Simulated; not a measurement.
# Reading a saddle point

A first-order saddle point of SiH2Cl2O2, singlet, PBE0-D4/def2-TZVP, with one imaginary mode of 774i cm⁻¹:

```
7
angstrom
Si 0.3231 0.1317 0.5754
O -0.3600 0.0440 -1.1231
O 1.2456 -1.0472 0.1807
H 0.3524 -0.7733 -1.0365
Cl 0.9984 2.0153 0.8353
Cl -1.2872 -0.1143 1.7916
H -1.2723 -0.2561 -1.2235
```

Computed with an electronic-structure code (basis: def2-TZVPP and def2-QZVPP); correlated methods freeze the cores. Extrapolation: Hartree–Fock as exp(−7.88 √X), correlation as X^−2.97.

Q: Which contacts change along the imaginary mode, and what lies on either side? (Judge from chemistry; the calculation decides.)

A: The calculation gives: The step is SiH₂Cl₂O₂ ([OH][Si]([OH])([Cl])[Cl]) → SiCl₂O ([O][Si]([Cl])[Cl]) + H₂O (still joined by a long Si–O bond), with the molecules in contact on both sides. Shortening one way: O2–H4; lengthening the same way: Si1–O2, O3–H4.
```json
{"pair": "O2–H4", "one side (Å)": "2.85", "saddle (Å)": "1.09", "other side (Å)": "0.97"}
{"pair": "Si1–O2", "one side (Å)": "1.62", "saddle (Å)": "1.83", "other side (Å)": "1.91"}
{"pair": "O3–H4", "one side (Å)": "0.96", "saddle (Å)": "1.53", "other side (Å)": "2.34"}
```

Q: Which side is lower, and how far does the saddle lie above each? (Judge from chemistry; the value comes from the calculation.)

A: Computed: The side with Si1–O2, O3–H4 short is lower by 50.14 kcal/mol; the saddle lies 54.60 kcal/mol above it and 4.46 kcal/mol above the other (CCSD(T) at an estimated basis limit (MP2 extrapolated from triple and quadruple zeta, plus CCSD(T) − MP2 in triple zeta); electronic energies).

The T1 diagnostic stays at or below 0.014.

Labels in which every atom is bracketed show which atoms are joined, not bond orders.

For scale, one of the runs: CCSD(T)/def2-TZVPP, 216 basis functions, launched by `dft run in.yaml --threads 4 --pin off --events-out ev --progress --plain --max-ram 9574MiB`. The run took 86 s on 4 CPU threads of an Arm Neoverse V1 (shared host), with 3 GiB of host memory at its peak.
